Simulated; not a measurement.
Hf(vinyl)4 (C8H12Hf). The state is a triplet with charge 0. Geometry PBE0-D4/def2-SVP; atoms count from 1.

```xyz
21

Hf   -0.0272    0.0535   -0.0204
C     1.7417   -0.9972   -0.7834
C     2.2064   -1.6057    0.3227
H     2.2958   -1.1276   -1.7214
H     1.6908   -1.5096    1.2987
H     3.1080   -2.2339    0.3738
C    -1.5124   -1.5091    0.4613
C    -1.5091   -2.1754   -0.7931
H    -2.1244   -1.7881    1.3342
H    -0.8597   -3.0394   -0.9928
H    -2.2024   -1.9013   -1.6015
C    -0.9061    1.4193   -1.4845
C     0.2077    2.1192   -1.7559
H    -1.8212    1.6406   -2.0457
H     1.1603    1.9367   -1.2129
H     0.3055    2.9173   -2.5063
C     0.4375    1.1910    1.8115
C    -0.7840    1.6097    2.1832
H     1.2862    1.4138    2.4704
H    -1.6787    1.4218    1.5571
H    -1.0147    2.1644    3.1050
```

In the def2 sets Hf takes a core potential; there is no spin–orbit coupling. At PBE0-D4/def2-TZVP a singlet of charge 0 lies 2.18 eV below the triplet, each at its own geometry.

Q: Estimate the Mulliken populations from the PBE0/def2-TZVP orbitals of the program.

A: 
```csv
atom,charge (e),spin (α − β),d electrons
Hf1,0.81,0.25,1.96
C2,-0.39,-0.03,–
C3,-0.21,0.05,–
H4,0.12,0.00,–
H5,0.14,0.00,–
H6,0.12,0.00,–
C7,-0.34,0.90,–
C8,-0.31,0.72,–
H9,0.15,0.04,–
H10,0.15,0.03,–
H11,0.15,0.02,–
C12,-0.37,-0.01,–
C13,-0.20,0.01,–
H14,0.12,0.00,–
H15,0.15,0.00,–
H16,0.13,0.00,–
C17,-0.39,0.02,–
C18,-0.22,0.00,–
H19,0.12,0.00,–
H20,0.14,0.00,–
H21,0.12,0.00,–
```
Mulliken values and Mayer orders depend strongly on the basis.

Q: Where does the spin sit?

A: Summed by element: Hf 0.25, C 1.66, H 0.10, of 2 unpaired in all. Largest on single atoms: C7 0.90, C8 0.72, Hf1 0.25.

Q: And the Mayer bond orders between bonded heavy atoms (over 0.3)?

A: Hf1–C2 0.94 (2.19 Å); Hf1–C7 0.92 (2.21 Å); Hf1–C12 0.92 (2.19 Å); Hf1–C17 0.91 (2.21 Å); C2–C3 1.86 (1.35 Å); C7–C8 1.23 (1.42 Å); C12–C13 1.87 (1.34 Å); C17–C18 1.89 (1.34 Å).
